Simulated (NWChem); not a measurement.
CH6AlClO; SMILES of its parts OC.[Cl][AlH2]

```xyz
10

Al     1.0439    -0.3007     0.0563
H      1.3843    -0.0584     1.6049
H      2.1983    -0.3562    -1.0532
Cl    -0.7304    -1.4886    -0.2764
C     -0.9096     2.0201     0.1287
O      0.2765     1.4679    -0.4830
H     -0.6819     2.4465     1.1269
H     -1.6100     1.1715     0.2341
H     -1.3505     2.7878    -0.5361
H      0.9262     2.1626    -0.7036
```
Atoms are numbered in this order, from 1.

Level: PBE-D3(BJ)/def2-SVP (NWChem), optimised geometry, unscaled harmonic frequencies. 

Q: List the harmonic frequencies with IR intensities, and the thermochemistry.

A: 
| frequency (cm⁻¹) | IR intensity (km/mol) |
|---|---|
| 70 | 1.1 |
| 111 | 11.1 |
| 142 | 3.6 |
| 225 | 2.8 |
| 359 | 79.5 |
| 413 | 34.7 |
| 481 | 30.9 |
| 493 | 19.0 |
| 513 | 92.4 |
| 691 | 347.4 |
| 764 | 271.8 |
| 1011 | 51.1 |
| 1059 | 75.1 |
| 1135 | 0.7 |
| 1300 | 27.7 |
| 1403 | 1.1 |
| 1424 | 7.4 |
| 1430 | 7.3 |
| 1856 | 215.0 |
| 1866 | 194.1 |
| 2979 | 30.2 |
| 3082 | 10.6 |
| 3113 | 0.3 |
| 3703 | 95.5 |

```yaml
zero_point_energy: 42.3 kcal/mol
thermal correction to the enthalpy at 298.15 K (with zero-point energy): 47.4 kcal/mol
heat capacity Cv: 23.3 cal/(mol K)
entropy at 298.15 K and 1 atm (symmetry number 1): 83.3 cal/(mol K)
dipole_moment: 5.70 D
```

Rigid rotor and harmonic oscillator; modes under 100 cm⁻¹ make the entropy uncertain.
